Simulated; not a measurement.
All-electron atom: Fr in [Rn] 7s1. Method: scalar-relativistic Kohn-Sham, LDA (Slater exchange, Perdew-Wang correlation), spin-polarised, spherical densities, point nucleus; open shells are filled with parallel spins first (spin-orbit coupling, left out, can overturn this in heavy ions); hard spherical wall at 20 bohr; computed with a radial shooting solver on a logarithmic mesh with Libxc functionals.

Radial electron density D(r) = 4 pi r^2 rho(r):

```
   r/bohr * D(r) (the largest magnitude, 167, reaches the edge; | marks zero)
 0.003015 |                    *
 0.004219 |                            *
 0.005856 |                                   *
 0.008195 |                                       *
  0.01138 |                                       *
  0.01592 |                                    *
   0.0221 |                                    *
  0.03092 |                                             *
  0.04293 |                                                      *
  0.06007 |                                                 *
  0.08339 |                                           *
   0.1167 |                                                   *
    0.162 |                                            *
   0.2267 |                              *
   0.3147 |                                    *
   0.4403 |                        *
   0.6112 |           *
   0.8553 |        *
    1.187 |    *
    1.662 | *
    2.307 |*
    3.228 *
     4.48 *
     6.27 *
    8.704 *
    12.18 *
```

D(r) has 4 maxima, at r = 0.00954, 0.0458, 0.127, 0.320 bohr, and minima at 0.0188, 0.0814, 0.228 bohr, inside which lie 1.85, 10.95, 30.13 electrons.

Cost: the run behind this took 0.36 s on one thread (processor not recorded).
